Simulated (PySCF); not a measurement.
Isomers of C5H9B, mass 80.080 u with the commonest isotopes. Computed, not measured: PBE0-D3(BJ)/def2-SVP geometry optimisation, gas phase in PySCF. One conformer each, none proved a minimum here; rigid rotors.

Problem. Order these by radius of gyration √(Σ m r²/M), largest first.
A. `[CH3:1][C:2]#[C:3][BH:4][CH2:5][CH3:6]` with C3–B4–C5–C6 174°
B. `[BH2:1][C@@H:2]1[CH2:3][C:4]12[CH2:5][CH2:6]2` with H–B1–C2–C3 -148° and 32°
C. `[BH2:1][CH2:2][C:3](=[CH2:4])[CH:5]=[CH2:6]` with H–B1–C2–C3 -31° and 154°, B1–C2–C3–C4 114°, C2–C3–C5–C6 1°
D. `[CH2:1]=[CH:2][BH:3][C:4](=[CH2:5])[CH3:6]` with C1–C2–B3–C4 180°, C2–B3–C4–C5 180°

Solution. A (2.434 Å), D (2.038 Å), C (1.763 Å), B (1.667 Å).

Problem. Order these by rotational constant B, smallest first.
A. `[CH2:1]=[CH:2][BH:3][C:4](=[CH2:5])[CH3:6]` with C1–C2–B3–C4 180°, C2–B3–C4–C5 180°
B. `[BH2:1][CH2:2][C:3](=[CH2:4])[CH:5]=[CH2:6]` with H–B1–C2–C3 -31° and 154°, B1–C2–C3–C4 114°, C2–C3–C5–C6 1°
C. `[BH2:1][C@@H:2]1[CH2:3][C:4]12[CH2:5][CH2:6]2` with H–B1–C2–C3 -148° and 32°
D. `[CH3:1][C:2]#[C:3][BH:4][CH2:5][CH3:6]` with C3–B4–C5–C6 174°

Solution. D (1110 MHz), A (1871 MHz), C (2937 MHz), B (3811 MHz).

Problem. Order these by dipole moment, smallest first.
A. `[CH2:1]=[CH:2][BH:3][C:4](=[CH2:5])[CH3:6]` with C1–C2–B3–C4 180°, C2–B3–C4–C5 180°
B. `[CH3:1][C:2]#[C:3][BH:4][CH2:5][CH3:6]` with C3–B4–C5–C6 174°
C. `[BH2:1][C@@H:2]1[CH2:3][C:4]12[CH2:5][CH2:6]2` with H–B1–C2–C3 -148° and 32°

Solution. A (0.62 D), C (1.31 D), B (1.82 D).

| SMILES | point group | Ia (u·Å²) | Ib (u·Å²) | Ic (u·Å²) | κ | μa (D) | μb (D) | μc (D) |
| --- | --- | --- | --- | --- | --- | --- | --- | --- |
| CC#CBCC | – | 23.61 | 455.49 | 469.46 | -1.00 | 1.54 | 0.96 | 0.04 |
| C=CBC(=C)C | Cs | 64.19 | 270.06 | 331.12 | -0.89 | 0.15 | 0.61 | 0.00 |
| BCC(=C)C=C | C1 | 129.15 | 132.61 | 236.05 | 0.88 | 0.38 | 0.14 | 0.45 |
| B[C@@H]1CC12CC2 | C1 | 76.68 | 172.05 | 196.49 | -0.82 | 1.05 | 0.78 | 0.08 |

Run times: 4 timed runs behind this (PBE0-D3(BJ)/def2-SVP geometry optimisation; inputs of 15 atoms) needed 26 to 48 s of wall time each, on one thread (processor not recorded).
